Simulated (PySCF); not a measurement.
## Structure elucidation problem

The spectra below were simulated for a compound C$_{4}$H$_{6}$F$_{4}$Si.

¹H NMR (300 MHz, computed): δ 4.05 (d, 3H), 1.40 (m, 1H), 1.11 (m, 1H), 0.72 (m, 1H).

¹³C{¹H} NMR (computed): δ 133.5 (C), 82.0 (C), 17.0 (CH2), 7.4 (CH).

Computational details: geometry: GFN2-xTB, shielding tensors at PBE0/pcSseg-1 (GIAO), in PySCF (no solvent model, no relativistic terms, one conformer, fast rotation and ring inversion assumed for equivalent nuclei).

Chemical shifts δ = σref − σ; TMS for ¹H, ¹³C, all at this level.

Question: Which candidate is it?
A. FC(F)(F)[C@@]1(F)C[C@@H]1[SiH3]
B. C/C=C(/CF)[Si](F)(F)F
C. C/C=C(/[SiH2]F)C(F)(F)F
D. FC[Si]1(C(F)(F)F)CC1
E. C/C=C(\CF)[Si](F)(F)F
F. C/C=C(\[SiH2]F)C(F)(F)F

Answer: A. 

1. Rings plus π bonds: 1 (1 ring in the answer).
2. 4 carbon signals for 4 carbons: no two carbons are equivalent.
3. Carbon types of the structure: 2 × C, 1 × CH, 1 × CH2, leaving 3 H on heteroatoms.
4. δC 133.5: CF3 carbon; 3 electronegative neighbours deshield it.
5. δC 82.0, 17.0, 7.4: three-membered-ring carbon.
6. δH 4.05: hydrogen on a silicon bonded to C.
7. δH 1.40, 1.11, 0.72: hydrogen on a three-membered-ring carbon; cyclopropane-type protons are shielded by the ring.

The others: C/C=C(/CF)[Si](F)(F)F would give 3 signals for carbon-bound and other non-exchanging H, not 4; C/C=C(\CF)[Si](F)(F)F would give 3 signals for carbon-bound and other non-exchanging H, not 4; C/C=C(\[SiH2]F)C(F)(F)F would give 3 signals for carbon-bound and other non-exchanging H, not 4; FC[Si]1(C(F)(F)F)CC1 would give 3 carbon signals, not 4; C/C=C(/[SiH2]F)C(F)(F)F would give 3 signals for carbon-bound and other non-exchanging H, not 4.

Splittings by ¹⁹F in the carbon and heteronuclear signals aren't shown, as no couplings were computed. Shifts are as computed. Against solution values, carbons near 30 ppm lie about +3 ppm off and those near 130 ppm about +5 ppm. Of 1211 compounds with measured shifts, 218 miss one by over three times the rms of a fit or turn the order of signals round; such compounds aren't used in these exercises. No couplings were computed; multiplicities are counted from neighbouring protons, with m where these are inequivalent, close in shift, in a saturated or five-membered ring or joined by F or P, and br s for small geminal =CH2 splittings.

Timing: 6 timed runs behind this (PBE0/pcSseg-1 NMR shielding; inputs of 15 atoms) took 23 to 63 s of wall time each (median 52 s), on one thread of Arm Neoverse V2 (where recorded). Some hosts were shared with other jobs, which can slow a run.
